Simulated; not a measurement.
Results of a calculation; reference values are marked as such.
How relativity changes the ionisation of neutral thorium ([Rn] 6d2 7s2) to Th+ ([Rn] 6d1 7s2). Spin-unpolarised spherical Kohn-Sham, PBEsol, point nucleus unless stated (finite: rms radius 5.7848 fm), a radial shooting solver on a logarithmic mesh with Libxc functionals. A level marked "c x" has the speed of light scaled by that factor and shares open shells by 2j + 1; other Dirac levels either fill j = l - 1/2 first or share by 2j + 1.

level	E(Th) (hartree)	E(Th+) (hartree)	IE (eV)	HOMO	<r> HOMO (bohr)
non-rel.	-24358.4925	-24358.2009	7.936	7s	4.599
scalar-rel.	-26441.0492	-26440.8204	6.228	6d	3.144
scalar-rel., finite nucleus	-26426.9179	-26426.6888	6.235	6d	3.143
Dirac, 2j+1 shares	-26529.8982	-26529.6698	6.217	6d5/2	3.226
Dirac, low j first	-26529.9210	-26529.6837	6.458	6d3/2	3.077
Dirac, 2j+1 shares, finite nucleus	-26515.5108	-26515.2821	6.224	6d5/2	3.225
Dirac, c x 3	-24552.2973	-24552.0124	7.753	7s1/2	4.546
Dirac, c x 5	-24427.2653	-24426.9761	7.870	7s1/2	4.580

NIST Atomic Spectra Database: 6.307 eV (measured). The relativistic part of the total energy of Th is -2157 hartree (Dirac, 2j+1 shares, finite nucleus), 8.9 % of the non-relativistic value. Spin polarisation and multiplet splitting of open shells are left out at every level.

Beside tabulated values, note that relativity, absent from the non-relativistic runs, is large for the heavy elements, and spin-unpolarised runs miss the spin-polarisation part of the exchange energy of open shells, and scalar-relativistic runs lack spin-orbit coupling.

Cost: 16 timed runs behind this took 0.12 to 0.21 s of wall time each (median 0.19 s), on one thread (processor not recorded).
